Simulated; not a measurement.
The cluster Si₄C₃⁺. Charge 1, multiplicity 2. Geometry r2SCAN-D4/def2-SVP, that of the neutral singlet; atoms count from 1.

Cartesian coordinates in Å:
```
Si 0.638 -2.471 -0.722
Si 1.128 -0.346 -1.165
Si -0.625 -1.133 0.609
Si -1.860 0.365 1.915
C 1.143 1.480 -1.130
C -0.660 0.829 0.699
C 0.236 1.276 -0.206
```

The structure comes from a short search, and lower isomers may exist.

Problem. Estimate the Mulliken populations from the PBE0/def2-TZVP orbitals of the program.

Solution. 
| atom | charge (e) | spin (α − β) |
| --- | --- | --- |
| Si1 | 0.22 | 0.49 |
| Si2 | 0.39 | 0.31 |
| Si3 | 0.22 | 0.17 |
| Si4 | 0.37 | -0.03 |
| C5 | -0.18 | -0.03 |
| C6 | -0.10 | 0.05 |
| C7 | 0.08 | 0.04 |
Mulliken values and Mayer orders depend strongly on the basis.

Problem. Where does the spin sit?

Solution. Summed by element: Si 0.94, C 0.06, of 1 unpaired in all. Largest on single atoms: Si1 0.49, Si2 0.31, Si3 0.17.

Problem. And the Mayer bond orders between bonded heavy atoms (over 0.3)?

Solution. Si1–Si2 1.18 (2.23 Å); Si1–Si3 1.03 (2.27 Å); Si2–Si3 0.50 (2.62 Å); Si2–C5 1.19 (1.83 Å); Si2–C7 0.56 (2.08 Å); Si3–Si4 0.82 (2.34 Å); Si3–C6 0.88 (1.96 Å); Si4–C6 1.28 (1.77 Å); C5–C7 1.53 (1.31 Å); C6–C7 1.40 (1.35 Å).
